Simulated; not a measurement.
Os IV, configuration [Xe] 4f14 5d5 (the NIST ground configuration).

Method: Dirac Kohn-Sham, BLYP, spin-unpolarised, spherical densities, point nucleus; open shells fill j = l - 1/2 first; computed with a radial shooting solver on a logarithmic mesh with Libxc functionals.

Energy parts (hartree):
total: -17280.8248
kinetic: 19623.7392
electron-nucleus: -43225.4749
Hartree: 6661.8947
exchange-correlation: -340.9838

Orbitals (lengths in bohr, moments of r in powers of bohr; <r^-3> diverges for s and p1/2; r(90%) holds 90 % of the orbital's charge):
| orbital | occ. | eigenvalue (hartree) | r(90%) | <r^-3> | <r^4> | <r^2> |
|---|---|---|---|---|---|---|
| 1s1/2 | 2 | -2712.387 | 0.0323 | - | 5.119e-07 | 0.0004332 |
| 2s1/2 | 2 | -472.9591 | 0.116 | - | 0.00007578 | 0.006581 |
| 2p1/2 | 2 | -452.8234 | 0.102 | - | 0.00004542 | 0.004684 |
| 2p3/2 | 4 | -396.5273 | 0.113 | 17920 | 0.00006778 | 0.005879 |
| 3s1/2 | 2 | -110.9002 | 0.284 | - | 0.002782 | 0.04289 |
| 3p1/2 | 2 | -101.9056 | 0.276 | - | 0.002444 | 0.03926 |
| 3p3/2 | 4 | -89.62943 | 0.297 | 4098 | 0.003286 | 0.04577 |
| 3d3/2 | 4 | -74.58335 | 0.270 | 711.6 | 0.002210 | 0.03533 |
| 3d5/2 | 6 | -71.92446 | 0.276 | 599.3 | 0.002417 | 0.03711 |
| 4s1/2 | 2 | -24.27084 | 0.620 | - | 0.06431 | 0.2106 |
| 4p1/2 | 2 | -20.49906 | 0.634 | - | 0.06966 | 0.2162 |
| 4p3/2 | 4 | -17.61383 | 0.682 | 964.3 | 0.09345 | 0.2506 |
| 4d3/2 | 4 | -11.43105 | 0.722 | 148.1 | 0.1167 | 0.2697 |
| 4d5/2 | 6 | -10.89680 | 0.739 | 122.0 | 0.1279 | 0.2823 |
| 4f5/2 | 6 | -3.07128 | 0.901 | 23.62 | 0.3096 | 0.3757 |
| 4f7/2 | 8 | -2.96809 | 0.915 | 22.48 | 0.3301 | 0.3872 |
| 5s1/2 | 2 | -4.46326 | 1.44 | - | 1.870 | 1.132 |
| 5p1/2 | 2 | -3.29626 | 1.59 | - | 2.758 | 1.352 |
| 5p3/2 | 4 | -2.84007 | 1.73 | 150.0 | 3.880 | 1.602 |
| 5d3/2 | 4 | -1.29964 | 2.42 | 13.14 | 14.68 | 2.949 |
| 5d5/2 | 1 | -1.25348 | 2.49 | 10.60 | 16.44 | 3.122 |
| 6s1/2 | 0 | -1.12056 | 3.53 | - | 66.91 | 6.832 |
| 6p1/2 | 0 | -0.86239 | 4.09 | - | 120.3 | 9.135 |
| 6p3/2 | 0 | -0.79981 | 4.36 | 21.25 | 155.2 | 10.42 |

The highest occupied level is 5d5/2 at -34.109 eV. For comparison, the ionisation energy in NIST's Atomic Spectra Database is 41 eV (theoretical). In exact Kohn-Sham theory the highest level is minus the ionisation energy, but local and semilocal functionals leave it too shallow, through self-interaction and a potential that decays too fast; potentials with the right tail come closer. The density falls to 0.001 e/bohr^3 at r = 3.41 bohr. Summed over all electrons, <r^2> = 37.03 bohr^2, which gives a Langevin (diamagnetic) susceptibility term of -29.3 x 10^-6 cm^3/mol.

Beside tabulated values, note that spin-unpolarised runs miss the spin-polarisation part of the exchange energy of open shells.

The calculation behind this took 0.26 s of wall time on one thread (processor not recorded).
